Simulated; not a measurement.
Nb XIII, 29 electrons, occupied as [Ar] 3d10 4s1. All-electron calculation, Dirac Kohn-Sham, LDA (Slater exchange, Perdew-Wang correlation), spin-unpolarised, spherical densities, point nucleus. Program: a radial shooting solver on a logarithmic mesh with Libxc functionals.

Unscreened Slater integrals over Kohn-Sham orbitals (eV). Large and small components are both included.

integral          value
F0(4s1/2,4s1/2)  24.302
F0(4s1/2,3d5/2)  30.566
G2(4s1/2,3d5/2)  2.9077
F0(4s1/2,3d3/2)  30.602
G2(4s1/2,3d3/2)  2.8854
F0(4s1/2,3p3/2)  30.357
G1(4s1/2,3p3/2)  2.8079
F0(3d5/2,3d5/2)  58.285
F2(3d5/2,3d5/2)  28.779
F4(3d5/2,3d5/2)  18.298
F0(3d5/2,3d3/2)  58.509
F2(3d5/2,3d3/2)  28.865
G2(3d5/2,3d3/2)  28.762
G4(3d5/2,3d3/2)  18.286
F0(3d5/2,3p3/2)  56.256
F2(3d5/2,3p3/2)  27.194
G1(3d5/2,3p3/2)  31.693
G3(3d5/2,3p3/2)  20.160
F0(3d3/2,3d3/2)  58.737
F2(3d3/2,3d3/2)  28.955
F0(3d3/2,3p3/2)  56.449
F2(3d3/2,3p3/2)  27.216
G1(3d3/2,3p3/2)  31.617
G3(3d3/2,3p3/2)  20.115
F0(3p3/2,3p3/2)  55.144
F2(3p3/2,3p3/2)  27.755

Cost: the run behind this took 0.09 s on one thread (processor not recorded).
